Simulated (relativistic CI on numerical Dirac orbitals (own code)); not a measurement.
Rn³⁺: q coefficients and field-shift factors

These numbers are calculated, not measured: Dirac-Coulomb-Breit CI, KLI orbitals optimised for each configuration, valence Slater integrals scaled by 0.85, P86 correlation energy added to each configuration, derivatives by finite differences, QED left out (own radial code, finite nucleus).

Configurations in the expansion (outside the closed core [Xe] 4f14 5d10): 6s²6p³, 6s6p⁴, 6s²6p²6d, 6p⁵, 6s²6p²6f, 6s²6p²7s, 6s²6p6d², 6s²6d³, 6s²6d²6f, 6s²6d²7s, 6s²6p5f², 6s²5f²6d, 6s²5f²6f, 6s²5f²7s. The list is cut by size and lacks configurations that can hold low levels.

With x = (α/α₀)² − 1 an excitation energy changes as ω = ω₀ + qx; K = 2q/ω₀ is the relative enhancement. Terms are leading LS components, so labels can repeat. The field-shift factor is F = δν/δ⟨r²⟩ for the transition from the lowest level.

Lowest level 6s²6p³ ⁴S°3/2.

```csv
Level,ω₀ (cm⁻¹),q (cm⁻¹),F (GHz/fm²)
6s²6p³ ²D°3/2,31646.9,48070,-14.8
6s²6p³ ²D°5/2,39297.5,49110,-14.6
6s²6p³ ²P°1/2,45840.1,50930,-18.7
6s²6p³ ²P°3/2,78579.2,103300,-36
6s²6p²6d ⁴F3/2,121208.3,1861,4.59
6s6p⁴ ⁴P5/2,123428.4,40450,-103
6s²6p²7s ⁴P1/2,129378.4,-26210,76.3
6s6p⁴ ⁴P5/2,136325.8,38970,-79.8
6s6p⁴ ⁴P3/2,144874.5,72510,-129
6s6p⁴ ⁴P1/2,145998.3,79550,-172
6s²6p²6d ²P3/2,155005.4,72140,-64.1
6s²6p²6d ²F5/2,155073.1,49800,-1.95
6s²6p²6d ⁴D1/2,155174.9,50540,-5.81
```

For a near-neutral ion this model can misplace configurations by up to about 10,000 cm⁻¹ (more where the count of f electrons changes) and terms by 10 to 25 % of their spread. Rates follow the energies as ν³ (E1, M1) or ν⁵ (E2), so they and the lifetimes can be off by large factors. The fine structure of a lone outer electron comes out too small, for d and f at times inverted, and misplaced configurations move strength between like terms.

(1) Which transition from the lowest level has the largest |K|?

## Answers

(1) 6s²6p³ ²D°3/2 at 31646.9 cm⁻¹, K = 3.04.
